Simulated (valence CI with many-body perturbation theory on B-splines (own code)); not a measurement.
The numbers below are computed, except where a source is named.
# Ladder of approximations for No96+

Level of theory: configuration interaction combined with many-body perturbation theory (CI+MBPT): four valence electrons over a frozen Dirac-Fock core [He], radial functions for each j: 11 s, 11 p, 9 d, 7 f, 5 g, 2 h, 1 i, with the one-electron correlation potential Σ1, the two-electron term Σ2, the three-electron term Σ3, Breit, model QED; selected CI, second order for the rest (own B-spline code, finite nucleus).

No measured spectrum was set against this ion. As an estimate, large intervals hold to a few tenths of a per cent, small ones and those within an open d or f shell to about a per cent. Among the levels kept, up to 330 cm⁻¹ of a level comes from second order outside the variational space, and about a tenth of that is noise between levels of different J, which matters for small intervals.

Each rung adds one term. CI alone is the Dirac-Coulomb CI over the frozen core; QED comes last and gives the full result, which names the levels. Energies are above (2s^2 2p1/2^2) J=0 on the same rung, in × 10³ cm⁻¹.

Levels are named by their leading jj configuration (3d3/2^4 stands for four electrons in 3d with j = 3/2), which in mixed levels can hold well under half, so a name can repeat and another be missing. Letters in brackets count levels of one name in rising energy.

```tsv
Level	CI alone	Σ1	Σ2	Σ3	Breit	QED	Full
(2s^2 2p1/2 2p3/2) J=1	55082	+5.45	+0.08	-1.27	-731.77	+5.37	54360
(2s^2 2p1/2 2p3/2) J=2	55372	+5.45	+0.24	-1.55	-912.26	+5.43	54469
(2s 2p1/2^2 2p3/2) J=2	59389	-0.22	-4.07	-1.99	-338.41	-462.49	58582
(2s 2p1/2^2 2p3/2) J=1	60437	-0.22	-5.59	-3.11	-243.71	-463.39	59721
(2s^2 2p3/2^2) J=2	110910	+10.88	+0.19	-2.47	-1459.9	+4.67	109463
(2s^2 2p3/2^2) J=0	111540	+10.88	+1.01	-2.92	-1256.5	+4.23	110296
(2s 2p1/2 2p3/2^2) J=2 [a]	114152	+5.23	-2.05	-2.42	-990.44	-458.99	112704
(2s 2p1/2 2p3/2^2) J=3	114809	+5.23	-2.40	-2.78	-1299.3	-458.81	113051
(2s 2p1/2 2p3/2^2) J=0	115332	+5.24	-1.36	-3.05	-811.27	-459.84	114062
(2s 2p1/2 2p3/2^2) J=1 [a]	115756	+5.23	-4.83	-3.64	-957.18	-460.04	114336
(2s 2p1/2 2p3/2^2) J=2 [b]	115923	+5.24	-4.30	-3.71	-1118.4	-459.99	114342
(2s 2p1/2 2p3/2^2) J=1 [b]	115825	+5.24	-3.03	-3.37	-958.06	-459.77	114406
(2p1/2^2 2p3/2^2) J=2	120269	-0.37	-8.91	-4.17	-526.36	-922.25	118807
(2p1/2^2 2p3/2^2) J=0	120909	-0.37	-8.18	-4.20	-321.87	-922.65	119652
(2s 2p3/2^3) J=2	170717	+10.74	-1.60	-3.42	-1647.1	-455.88	168620
(2s 2p3/2^3) J=1	171763	+10.74	-3.13	-3.96	-1555.0	-456.79	169755
(2p1/2 2p3/2^3) J=1	175640	+5.03	-6.07	-4.12	-1115.8	-926.94	173592
(2p1/2 2p3/2^3) J=2	175927	+5.03	-5.72	-4.12	-1295.6	-926.86	173699
(2s^2 2p1/2 3s) J=0	188714	+7.24	+1.56	-2.89	-938.09	+66.32	187848
(2s^2 2p1/2 3s) J=1	188779	+7.25	+1.23	-2.89	-980.61	+67.52	187871
(2s^2 2p1/2 3p1/2) J=1	189931	+5.92	+0.96	-2.89	-854.79	-71.85	189009
(2s^2 2p1/2 3p1/2) J=0	190606	+5.89	-0.17	-2.89	-763.89	-74.68	189770
(2s 2p1/2^2 3s) J=1	192663	+1.56	-2.76	-3.27	-423.07	-402.19	191833
(2s 2p1/2^2 3s) J=0	193184	+1.60	-1.91	-3.27	-380.44	-401.63	192399
(2s 2p1/2^2 3p1/2) J=1	193972	+0.23	-3.46	-3.27	-295.19	-541.06	193130
(2s 2p1/2^2 3p1/2) J=0	193938	+0.24	-3.12	-3.27	-220.30	-540.25	193171
(2s^2 2p1/2 3p3/2) J=2	206498	+7.24	+0.43	-2.89	-1043.6	-64.91	205395
(2s^2 2p1/2 3p3/2) J=1	206465	+7.24	+0.50	-2.89	-991.14	-64.95	205414
(2s^2 2p1/2 3d3/2) J=2	207292	+7.61	+0.73	-2.83	-1034.4	-90.93	206172
(2s^2 2p1/2 3d3/2) J=1	207553	+7.59	+1.26	-2.83	-1064.8	-91.54	206402
(2s 2p1/2^2 3p3/2) J=2	210389	+1.73	-3.37	-3.26	-553.30	-461.36	209369
```

The middle columns are the shifts that each term adds.

**Question.** How does the ionisation energy move along the ladder, and which term matters most?

**Answer.** CI alone 40645, + Σ1 40646, + Σ2 40646, + Σ3 40645, + Breit 40508, + QED 40497 eV. The largest step is Breit, -137 eV. NIST lists 40500 ± 400 eV (theoretical).

Time and hardware: the calculation behind this needed 3 min (wall time) on one thread of Arm Neoverse V1. The host was shared with other jobs, which can slow a run.
